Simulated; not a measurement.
Values are calculated unless marked as measured or tabulated.
All-electron atom: Th I in [Rn] 6d1 7s2 7p1 (not the ground configuration).

Code: a radial shooting solver on a logarithmic mesh with Libxc functionals. Model: scalar-relativistic Kohn-Sham, LDA (Slater exchange, Perdew-Wang correlation), spin-polarised, spherical densities, finite nucleus; open shells are filled with parallel spins first (spin-orbit coupling, left out, can overturn this in heavy ions); Fermi nuclear charge, rms radius 5.7848 fm.

Energy parts (eV):
| part | energy |
|---|---|
| total | -718927.28 |
| kinetic | 836804.41 |
| electron-nucleus | -1812185.30 |
| Hartree | 268425.30 |
| exchange-correlation | -11971.69 |

Orbitals (lengths in bohr, moments of r in powers of bohr):
orbital  occ.  eigenvalue (eV)       <r^4>
1s up       1        -109830.7   2.206e-07
1s down     1        -109830.7   2.206e-07
2s up       1        -20372.65  0.00003054
2s down     1        -20372.63  0.00003054
2p up       3        -17069.51  0.00002716
2p down     3        -17069.50  0.00002716
3s up       1        -5108.027    0.001080
3s down     1        -5108.016    0.001080
3p up       3        -4185.263    0.001266
3p down     3        -4185.252    0.001266
3d up       5        -3353.005   0.0009748
3d down     5        -3352.991   0.0009748
4s up       1        -1285.240     0.02216
4s down     1        -1285.222     0.02216
4p up       3        -983.2788     0.03048
4p down     3        -983.2609     0.03048
4d up       5        -669.0207     0.03870
4d down     5        -669.0004     0.03870
4f up       7        -332.3181     0.04687
4f down     7        -332.2967     0.04686
5s up       1        -285.5190      0.4146
5s down     1        -285.4668      0.4146
5p up       3        -193.1167      0.6839
5p down     3        -193.0642      0.6837
5d up       5         -93.5331       1.458
5d down     5         -93.4707       1.455
6s up       1         -48.6502       9.745
6s down     1         -48.4145       9.648
6p up       3         -25.9596       22.59
6p down     3         -25.5891       22.22
6d up       1          -5.1219       177.7
6d down     0          -4.5474       181.1
7s up       1          -6.0072       417.0
7s down     1          -5.4071       438.1
7p up       1          -2.3060        1624
7p down     0          -1.8330        1993

The highest occupied level is 7p up at -2.306 eV. The configuration is held as typed, so some empty levels lie below it. The electron density at the nucleus is 5.703e+06 e/bohr^3 (large components only). The spin density at the nucleus is -4.742 e/bohr^3 (1s -0.134, 2s -0.196, 3s 0.002, 4s 0.110, 5s -0.122, 6s -6.832, 7s 2.430). The density falls to 0.001 e/bohr^3 at r = 5.71 bohr. Summed over all electrons, <r^2> = 125.2 bohr^2, which gives a Langevin (diamagnetic) susceptibility term of -99.2 x 10^-6 cm^3/mol.

The calculation behind this took 0.4 s of wall time on one thread (processor not recorded).
